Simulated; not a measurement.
`F[SiH](F)[SeH]` + `C[O][GeH3]` → `C[O][GeH2][SeH]` + `F[SiH2]F`  (formal exchange of groups at the Se–Si bond)

Computed with an electronic-structure code on PBE0-D4/def2-TZVP structures; ΔE is electronic, products minus reactants. CCSD(T)/CBS adds triple-zeta CCSD(T) − MP2 to the extrapolated MP2 energy (def2 sets, frozen cores). This one scheme is used for every species. DFT in def2-TZVPP. B3LYP here is the variant with VWN-RPA as its local correlation; programs differ in this. For Ge, Se outer-core shells are correlated without core-valence functions, which leaves a few kJ/mol of doubt a bond. Scalar relativity is left out up to krypton. One conformer a species, not always the lowest.

`F[SiH](F)[SeH]`:

```xyz
6

F     0.702    1.068   -1.152
Si   -0.175   -0.089   -0.515
F     0.672   -1.415   -0.711
Se   -0.595    0.302    1.658
H    -1.445   -0.204   -1.249
H     0.841    0.338    1.969
```

`C[O][GeH3]`:

```xyz
9

C     0.704   -0.668   -0.971
O    -0.489    0.039   -0.739
Ge   -0.769    0.680    0.897
H     0.711   -0.987   -2.016
H     0.785   -1.565   -0.341
H     1.594   -0.048   -0.799
H    -0.778   -0.491    1.899
H    -2.127    1.381    0.818
H     0.369    1.659    1.252
```

`C[O][GeH2][SeH]`:

Cartesian coordinates in Å:
```
C -0.123 1.070 1.189
O 0.871 0.428 0.425
Ge 0.459 -1.068 -0.435
Se -1.293 -0.717 -1.966
H 0.319 1.970 1.623
H -0.982 1.367 0.576
H -0.485 0.436 2.009
H -0.083 -2.111 0.560
H 1.761 -1.467 -1.132
H -0.443 0.092 -2.848
```

`F[SiH2]F`:

Z-matrix (Å, degrees):
```
Si
F 1 1.586
F 1 1.586 2 108.0
H 1 1.474 2 108.5 3 117.4
H 1 1.474 2 108.5 3 -117.4
```

```csv
level,ΔE (kJ/mol),difference from CCSD(T)/CBS
PBE-D4,-6.5,2.4
r2SCAN-D4,-6.2,2.7
PBE0-D4,-7.0,1.9
B3LYP-D4,-10.5,-1.6
ωB97X-V,-7.2,1.7
ωB97M-V,-6.7,2.2
B2PLYP,-11.2,-2.3
PBE,-5.9,3.0
PBE0,-6.2,2.7
B3LYP,-9.6,-0.7
HF/def2-TZVPP,-13.1,-4.2
MP2/def2-TZVPP,-13.9,-5.0
SCS-MP2/def2-TZVPP,-14.4,-5.5
HF/def2-QZVPP,-12.2,-3.3
HF/CBS(def2),-12.1,-3.2
CCSD/CBS(def2),-8.6,0.3
CCSD(T)/CBS,-8.9,0
```

Largest T1 diagnostic among the species: 0.012.

CCSD(T)/CBS has its own doubt, a few kJ/mol and more with outer-core shells, so smaller differences from it don't rank the levels.

Wall-clock times of runs on species here (5 to 10 atoms): PBE-D4/def2-TZVPP single point (4 runs), 0.55 to 4.7 s each on 2 to 4 threads; B3LYP-D4/def2-TZVPP single point (4 runs), 0.75 to 11 s each on 2 to 4 threads; B97M-V/def2-TZVPP single point (3 runs), 1.9 to 10 s each on 2 to 4 threads; CCSD(T)/def2-QZVPP single point, 11 s on 4 threads; CCSD(T)/def2-TZVPP single point (4 runs), 1.7 s to 1.7 min each on 2 to 4 threads, plus one NVIDIA H100 GPU for one of the runs; PBE0-D4/def2-TZVP vibrational analysis (3 runs), 4.1 s to 1.8 min each on 2 to 4 threads. They ran on AMD EPYC 7R13 or Arm Neoverse V2 (where recorded). Some hosts and some GPUs were shared, so the times are rough. The program was a development build.
